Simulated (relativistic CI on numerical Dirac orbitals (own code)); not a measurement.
## Charge states of californium

Calculated at this level of theory: Dirac-Coulomb-Breit CI, orbitals from a KLI potential per configuration, model QED, valence Slater integrals scaled by 0.9 (own radial code, finite nucleus).

Each species is treated in one configuration, given outside its closed core. Radial values are for the open shell of highest l, unscaled and averaged over j; ζ includes the Breit term. Labels give the leading LS character, summed over repeated terms.

| Ion | Configuration | Its lowest level | LS weight (%) | F² (cm⁻¹) | F⁴ (cm⁻¹) | Next level | E (cm⁻¹) | ζ (cm⁻¹) |
| --- | --- | --- | --- | --- | --- | --- | --- | --- |
| Cf⁷⁶⁺ | 3d4 | 3P_0 | 62 | 856400 | 553500 | 5D_1 | 2.0962e+06 | 880100 |
| Cf⁷⁷⁺ | 3d3 | J = 3/2 (mixed) | 44 | 861700 | 557000 | 4F_5/2 | 2.1278e+06 | 892100 |
| Cf⁷⁸⁺ | 3d2 | 3F_2 | 69 | 866900 | 560600 | 3P_0 | 271210 | 904200 |
| Cf⁷⁹⁺ | 3d | 2D_3/2 | 100 |  |  | 2D_5/2 | 2.2961e+06 | 916500 |
| Cf⁸⁰⁺ | 3s2 3p6 | 1S_0 | 100 |  |  |  |  |  |
| Cf⁸¹⁺ | 3s2 3p5 | 2P°_3/2 | 100 |  |  | 2P°_1/2 | 1.1427e+07 | 7.617e+06 |
| Cf⁸²⁺ | 3s2 3p4 | 3P_2 | 67 | 746300 |  | 1S_0 | 222710 | 7.681e+06 |
| Cf⁸³⁺ | 3s2 3p3 | J = 3/2 (mixed) | 49 | 748900 |  | 4S°_3/2 | 1.1448e+07 | 7.744e+06 |
| Cf⁸⁴⁺ | 3s2 3p2 | 3P_0 | 67 | 751500 |  | 3P_1 | 1.156e+07 | 7.809e+06 |
| Cf⁸⁵⁺ | 3s2 3p | 2P°_1/2 | 100 |  |  | 2P°_3/2 | 1.1811e+07 | 7.873e+06 |
| Cf⁸⁶⁺ | 3s2 | 1S_0 | 100 |  |  |  |  |  |
| Cf⁸⁷⁺ | 3s | 2S_1/2 | 100 |  |  |  |  |  |
| Cf⁸⁸⁺ | 2s2 2p6 | 1S_0 | 100 |  |  |  |  |  |
| Cf⁸⁹⁺ | 2s2 2p5 | ? | ? | ? | ? | ? | ? | ? |
| Cf⁹⁰⁺ | 2s2 2p4 | 3P_2 | 67 | 1.936e+06 |  | 1S_0 | 718610 | 2.924e+07 |
| Cf⁹¹⁺ | 2s2 2p3 | J = 3/2 (mixed) | 50 | 1.946e+06 |  | 4S°_3/2 | 4.38e+07 | 2.956e+07 |
| Cf⁹²⁺ | 2s2 2p2 | 3P_0 | 67 | 1.956e+06 |  | 3P_1 | 4.4238e+07 | 2.988e+07 |
| Cf⁹³⁺ | 2s2 2p | 2P°_1/2 | 100 |  |  | 2P°_3/2 | 4.5288e+07 | 3.02e+07 |
| Cf⁹⁴⁺ | 2s2 | 1S_0 | 100 |  |  |  |  |  |
| Cf⁹⁵⁺ | 2s | 2S_1/2 | 100 |  |  |  |  |  |
| Cf⁹⁶⁺ | 1s2 | 1S_0 | 100 |  |  |  |  |  |

Q: Fill in the row of Cf⁸⁹⁺.

A: Its lowest level 2P°_3/2; LS weight (%) 100; Next level 2P°_1/2; E (cm⁻¹) 4.3385e+07; ζ (cm⁻¹) 2.893e+07.

Time and hardware: 21 timed runs behind this took 0.04 to 0.07 s of wall time each (median 0.05 s), on one thread (processor not recorded).
